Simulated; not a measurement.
`[GeH3][Al]1[CH2][SiH2]1` and `[Cl][Al]1[CH2][SiH2]1` differ in one atom or group.

PBE0-D4/def2-TZVP geometries, multiplicity 1.

Scalar relativity is left out up to krypton.

```tsv
property	`[GeH3][Al]1[CH2][SiH2]1`
HOMO–LUMO gap (PBE0/def2-TZVPP) / eV	3.87
HOMO energy (PBE/def2-TZVPP) / eV	-5.03
HOMO–LUMO gap (ωB97M-V/def2-TZVPP) / eV	7.47
LUMO energy (PBE0/def2-TZVPP) / eV	-2.10
HOMO energy (ωB97M-V/def2-TZVPP) / eV	-7.88
LUMO energy (PBE/def2-TZVPP) / eV	-2.84
```

(1) What does the change do to each property? (An estimate is asked.)

## Answers

(1) Computed: 
```json
{"property": "HOMO–LUMO gap (PBE0/def2-TZVPP) / eV", "`[Cl][Al]1[CH2][SiH2]1`": "4.63", "shift": "0.76"}
{"property": "HOMO energy (PBE/def2-TZVPP) / eV", "`[Cl][Al]1[CH2][SiH2]1`": "-5.33", "shift": "-0.30"}
{"property": "HOMO–LUMO gap (ωB97M-V/def2-TZVPP) / eV", "`[Cl][Al]1[CH2][SiH2]1`": "8.33", "shift": "0.86"}
{"property": "LUMO energy (PBE0/def2-TZVPP) / eV", "`[Cl][Al]1[CH2][SiH2]1`": "-1.70", "shift": "0.40"}
{"property": "HOMO energy (ωB97M-V/def2-TZVPP) / eV", "`[Cl][Al]1[CH2][SiH2]1`": "-8.29", "shift": "-0.41"}
{"property": "LUMO energy (PBE/def2-TZVPP) / eV", "`[Cl][Al]1[CH2][SiH2]1`": "-2.46", "shift": "0.38"}
```

With PBE0 the HOMO falls by 0.37 eV and the LUMO rises by 0.40 eV, so the gap widens by about 0.77 eV. PBE moves the HOMO by -0.30 eV and ωB97M-V by -0.41 eV.

Positive LUMOs are unbound, so they and the gaps depend on the basis.

Wall-clock times of runs on species here (8 to 11 atoms): PBE0-D4/def2-TZVPP single point (2 runs), 4.4 to 4.5 s each on 2 to 4 threads; B97M-V/def2-TZVPP single point, 13 s on 2 threads; PBE0-D4/def2-TZVP relaxation (2 runs), 63 to 66 s each on 2 to 4 threads; PBE0-D4/def2-TZVP vibrational analysis, 2.4 min on 2 threads. The processor was Arm Neoverse V1. The hosts were shared with other jobs. The program was a development build.
